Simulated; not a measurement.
Total energies of Ti(C5H4Me)2(NCO)2 (C₁₄H₁₄N₂O₂Ti) from the program at PBE0-D4/def2-TZVP, gas phase (1 Eh = 27.2114 eV = 2625.5 kJ/mol). The reference geometry is relaxed at PBE-D4/def2-SVP.

```json
{"state": "charge 0 singlet", "geometry": "reference", "energy (Eh)": "-1650.69813"}
{"state": "charge 1 doublet", "geometry": "reference", "energy (Eh)": "-1650.40531"}
{"state": "charge 1 doublet", "geometry": "relaxed at PBE-D4/def2-SVP", "energy (Eh)": "-1650.41099"}
{"state": "charge -1 doublet", "geometry": "reference", "energy (Eh)": "-1650.75588"}
{"state": "charge -1 doublet", "geometry": "relaxed at PBE-D4/def2-SVP", "energy (Eh)": "-1650.76545"}
{"state": "free Ti atom (triplet)", "geometry": "–", "energy (Eh)": "-849.14317"}
{"state": "free C atom (triplet)", "geometry": "–", "energy (Eh)": "-37.80537"}
{"state": "free H atom (doublet)", "geometry": "–", "energy (Eh)": "-0.50104"}
{"state": "free N atom (quartet)", "geometry": "–", "energy (Eh)": "-54.54382"}
{"state": "free O atom (triplet)", "geometry": "–", "energy (Eh)": "-75.01860"}
```

Single mean-field runs in def2-TZVP are fitted with def2-universal-jkfit.

(1) Work out the vertical ionisation energy to the doublet.

(2) Work out the vertical electron affinity, to the doublet.

(3) Give the fundamental gap IE − EA, the Mulliken electronegativity (IE + EA)/2 and the hardness (IE − EA)/2.

(4) How much does the charge 1 doublet relax, and what is the adiabatic ionisation energy?

(5) How much does the charge -1 doublet relax, and what is the adiabatic electron affinity?

(6) What is the binding energy per atom against free atoms?

(1) E(charge 1 doublet) − E(charge 0 singlet) = -1650.40531 − (-1650.69813) = 0.29282 Eh = 7.97 eV. For comparison, −ε of the highest occupied level is 6.58 eV at this level, 1.39 eV less.

(2) E(charge 0 singlet) − E(charge -1 doublet) = -1650.69813 − (-1650.75588) = 0.05775 Eh = 1.57 eV. The basis lacks diffuse functions, which makes affinities too small.

(3) From the values in Eh: IE − EA = 0.29282 − 0.05775 = 0.23507 Eh = 6.40 eV; (IE + EA)/2 = 4.77 eV; (IE − EA)/2 = 3.20 eV. The HOMO–LUMO gap of the same run is 4.12 eV, 2.28 eV smaller than the fundamental gap.

(4) Relaxation: -1650.40531 − (-1650.41099) = 0.00568 Eh = 0.15 eV. Adiabatic ionisation energy: 0.28714 Eh = 7.81 eV, without zero-point energy. 

(5) Relaxation: -1650.75588 − (-1650.76545) = 0.00957 Eh = 0.26 eV. Adiabatic electron affinity: 0.06732 Eh = 1.83 eV, without zero-point energy. 

(6) Atoms: 1 × (-849.14317) + 14 × (-37.80537) + 14 × (-0.50104) + 2 × (-54.54382) + 2 × (-75.01860) = -1644.55775 Eh. Binding: -1644.55775 − (-1650.69813) = 6.14038 Eh = 167.09 eV, or 5.06 eV for each of 33 atoms (no zero-point energy, no counterpoise term).

Time and hardware: 5 timed runs behind this (PBE0-D4/def2-TZVP single point; inputs of 33 atoms) took 5.5 to 10 s of wall time each (median 6.5 s), on one NVIDIA H100 GPU, with 2 threads of AMD EPYC 7R13. Launch command: `dft run in.yaml --threads 2 --pin off --events-out ev --progress --plain --max-ram 22528MiB --backend cuda --devices 0, --max-vram 18GiB`. The hosts and some GPUs were shared, so the times are rough. The program was a development build.
